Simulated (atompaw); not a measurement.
**nobelium (No): PAW (atompaw) pseudisation with PBEsol, scalar-relativistic reference atom.**

atompaw 4.2.0.5 was run on this input:

```
No 102
GGA-PBESOL scalarrelativistic loggrid 2001 logderivrange -7 5 301
7 7 6 5 0 0
7 0 1
7 1 1
6 2 0
0 0 0
c
c
c
c
c
v
v
c
c
c
c
v
v
c
c
c
v
c
v
3
3.00 2.50 2.20 1.70
n
n
y
0.45
n
y
0.45
n
custom polynom2 7 10 vanderbiltortho sinc
bessel
1.85
3.00
2.80
2.45
3.00
3.00
0.95
0.95
PWSCFOUT
UPFDX 0.0125d0 UPFXMIN -7.d0 UPFZMESH 102.d0
END
```

Command:

```bash
atompaw < No.input > No.log
```

Output (summary file):

```
Completed calculations for No (AE)

 Exchange-correlation type: GGA, Perdew-Burke-Ernzerhof modified (PBEsol)

 Radial integration grid is logarithmic
 r0 =   6.8484924E-05 h =   6.9854622E-03   n =      2001 rmax =   8.0000000E+01

 Scalar relativistic calculation

 AEatom converged in  57 iterations
   nz     = 102.00
   delta  =       1.705894664176E-15

 All Electron Orbital energies:
  n  l      occupancy      energy
  1  0      2.0000000E+00 -1.1056411E+04
  2  0      2.0000000E+00 -2.1541017E+03
  3  0      2.0000000E+00 -5.6089940E+02
  4  0      2.0000000E+00 -1.5097039E+02
  5  0      2.0000000E+00 -3.4981948E+01
  6  0      2.0000000E+00 -4.8684843E+00
  7  0      1.0000000E+00 -3.9649937E-01
  2  1      6.0000000E+00 -1.7090094E+03
  3  1      6.0000000E+00 -4.4036919E+02
  4  1      6.0000000E+00 -1.1185431E+02
  5  1      6.0000000E+00 -2.2367024E+01
  6  1      6.0000000E+00 -2.0423297E+00
  7  1      1.0000000E+00 -1.2104047E-01
  3  2      1.0000000E+01 -3.5342911E+02
  4  2      1.0000000E+01 -7.8727642E+01
  5  2      1.0000000E+01 -1.0916247E+01
  6  2      0.0000000E+00 -1.1491500E-01
  4  3      1.4000000E+01 -4.5648760E+01
  5  3      1.4000000E+01 -5.8043241E-01

 Total energy
   Total                    :   -73167.90834720792191

 ---
 Completed calculations for No (SC)

 Exchange-correlation type: GGA, Perdew-Burke-Ernzerhof modified (PBEsol)

 Radial integration grid is logarithmic
 r0 =   6.8484924E-05 h =   6.9854622E-03   n =      2001 rmax =   8.0000000E+01

 Scalar relativistic calculation

 SCatom converged in   4 iterations
   nz     = 102.00
   delta  =       1.818157151755E-14

 Valence Electron Orbital energies:
  n  l      occupancy      energy
   6  0      2.0000000E+00 -4.8684843E+00
   7  0      1.0000000E+00 -3.9649937E-01
   6  1      6.0000000E+00 -2.0423297E+00
   7  1      1.0000000E+00 -1.2104047E-01
   6  2      0.0000000E+00 -1.1491500E-01
   5  3      1.4000000E+01 -5.8043241E-01

 Total energy
   Total                    :   -73167.90834720748535
   Valence                  :    -1481.58734418022800

 PAW parameters:
       lmax =            3
         rc =    3.0006754969627507
        irc =         1531
   rc_shape =    2.5023013939880969
    rc_vloc =    2.2066353276478909
    rc_core =    1.7040327091698448
   Vloc: truncated form - Vps(r)=A.sin(qr)/r for r<rc
   Projector type: improved polynomial pseudization + Vanderbilt ortho.
   Sinc^2 compensation charge shape zeroed at   2.5023E+00

 Number of basis functions     8
 No.   n  nodes  l      Energy         Cp coeff         Occ
  1    6    5    0   -0.4868484E+01 -0.3370089E+00  0.2000000E+01
  2    7    6    0   -0.3964994E+00  0.3515788E+01  0.1000000E+01
  3    6    4    1   -0.2042330E+01  0.6885902E+00  0.6000000E+01
  4    7    5    1   -0.1210405E+00 -0.3373801E+02  0.1000000E+01
  5    6    3    2   -0.1149150E+00 -0.9325283E+02  0.0000000E+00
  6  999    4    2    0.4500000E+00 -0.2575951E+01  0.0000000E+00
  7    5    1    3   -0.5804324E+00 -0.3701861E+01  0.1400000E+02
  8  999    2    3    0.4500000E+00 -0.1748336E+02  0.0000000E+00

 Eigenvalues of overlap operator (in the basis of projectors):
    1        2.10235757E-01
    2        2.21604244E-01
    3        1.12224091E+00
    4        1.05352966E+01
    5        1.86466765E+01
    6        1.55029709E+02
    7        1.25409980E+03
    8        4.00527082E+03

 Orbital leakage outside PAW augmentation regions
   orb  is_core?  %out_of_sphere
   1 0    T           0.00
   2 0    T           0.00
   3 0    T           0.00
   4 0    T           0.00
   5 0    T           0.00
   6 0    F           0.07
   7 0    F          65.10
   2 1    T           0.00
   3 1    T           0.00
   4 1    T           0.00
   5 1    T           0.00
   6 1    F           1.68
   7 1    F          94.21
   3 2    T          -0.00
   4 2    T           0.00
   5 2    T           0.00
   6 2    F          55.60
   4 3    T          -0.00
   5 3    F           0.76

 Summary of PAW energies
   Total valence energy     :  -1481.58722308566257
   Smooth energy            :   1990.54779847818008
   One center               :  -3472.13502156384266
   Smooth kinetic           :   2060.77258142767323
   Vloc energy              :    -48.55778126460326
   Smooth exch-corr         :    -36.26512062040282
   One-center xc            :  -1091.47765345956623
```

The run took about 27 s on one core of a shared server CPU.
